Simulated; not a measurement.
Single points on C₆H₄CuF₃O₃⁺, that is Cu(tfac)(CO) with one electron fewer.

```yaml
crystal:
  periodic: [false, false, false]
  atoms:
    - {symbol: Cu, position_ang: [-1.188472, -1.998529, 0.009735]}
    - {symbol: O, position_ang: [0.722710, -1.607202, 0.006272]}
    - {symbol: C, position_ang: [1.220365, -0.429303, -0.000212]}
    - {symbol: C, position_ang: [2.730228, -0.355651, -0.004506]}
    - {symbol: C, position_ang: [0.466454, 0.774715, -0.003846]}
    - {symbol: C, position_ang: [-0.937462, 0.830684, 0.000401]}
    - {symbol: C, position_ang: [-1.564715, 2.246993, -0.000348]}
    - {symbol: F, position_ang: [-1.154460, 2.949766, -1.084291]}
    - {symbol: F, position_ang: [-1.177707, 2.939157, 1.098871]}
    - {symbol: F, position_ang: [-2.902330, 2.196243, -0.014761]}
    - {symbol: O, position_ang: [-1.772238, -0.129825, 0.006947]}
    - {symbol: H, position_ang: [3.118302, -0.884011, -0.899447]}
    - {symbol: H, position_ang: [3.124663, -0.900602, 0.877387]}
    - {symbol: H, position_ang: [3.113390, 0.680820, 0.002873]}
    - {symbol: H, position_ang: [1.013401, 1.726904, -0.010158]}
    - {symbol: C, position_ang: [-2.107529, -3.527282, 0.010072]}
    - {symbol: O, position_ang: [-2.704610, -4.512887, 0.005012]}
basis:
  gaussian: {orbitals: def2-TZVP, fitting: {mean_field: def2-universal-jkfit}, initial_orbitals: start.molden}
total_charge: 1
magnetization: {spin_polarized: true, initial_magnetization: 1}
hamiltonian: {xc: pbe, dispersion: d4}
scf: {omitted_lower_state_checks: [starts]}
output: {orbitals: {seedname: orbitals}}
```

The file start.molden holds the orbitals of an earlier run on this structure, at another level or in another basis.

```sh
$ dft run in.yaml --threads 2 --pin off --events-out ev --progress --plain --max-ram 32768MiB --backend cuda --devices 0, --max-vram 18GiB
```

Shortened log:

```
Functional definition: PBE
1248 factors; integrals over basis functions are off by at most 1.6e0 eV
mean field evaluation 1: about -65193.0840 eV, gradient 1.3e1 eV
mean field evaluation 2: about -65193.5613 eV, gradient 7.8e-1 eV
mean field evaluation 4: about -65193.6910 eV, gradient 2.0e-1 eV
mean field evaluation 8: about -65193.6998 eV, gradient 6.2e-2 eV
mean field evaluation 16: about -65193.7002 eV, gradient 3.3e-5 eV
mean field -65193.70015962 eV, -2395.8242909891 hartree, gradient 2.7e-6 eV, S^2 0.752448; 0 other end points of the search recorded, 0 dependent functions left out
reference -65193.70021855 eV, -2395.8242931546 hartree; 60, 59 occupied and 381, 382 virtual orbitals, 1248 factors
Total energy: -65194.17733521 eV, -2395.8418268683 hartree
Checks for a lower state left out: starts
```

Run time 8 s (2 threads of AMD EPYC 7R13 on a shared host and a share (18 GiB) of an NVIDIA H100 80GB HBM3), peak host memory 0.95 GiB.

First input, but with `hamiltonian: {xc: {name: CAM-B3LYP}, dispersion: d4}` (abridged; 6.5 s):

```
Functional definition: CAM-B3LYP
mean field evaluation 16: about -65216.9456 eV, gradient 1.4e-5 eV
mean field -65216.94561912 eV, -2396.6785458693 hartree, gradient 1.4e-5 eV, S^2 0.782441
Total energy: -65217.35995689 eV, -2396.6937725015 hartree
Checks for a lower state left out: starts
```

The first input with `gaussian: {orbitals: def2-TZVP, fitting: {mean_field: def2-universal-jkfit}}`, `hamiltonian: {xc: pbe0, dispersion: d4}` (abridged; 8 s):

```
Functional definition: PBE0
mean field evaluation 16: about -65192.7714 eV, gradient 1.3e-2 eV
mean field evaluation 32: about -65192.7755 eV, gradient 1.2e-3 eV
mean field -65192.77548035 eV, -2395.7903096524 hartree, gradient 3.1e-6 eV, S^2 0.779265
Total energy: -65193.18311866 eV, -2395.8052900842 hartree
Checks for a lower state left out: starts
```

Geometry: PBE-D4/def2-SVP, that of the neutral singlet.

Single mean-field runs in def2-TZVP are fitted with def2-universal-jkfit. At PBE-D4/def2-TZVP the gap within one spin of the charge 1 doublet nearly closes, so an electron or hole may be smeared out by delocalisation error.
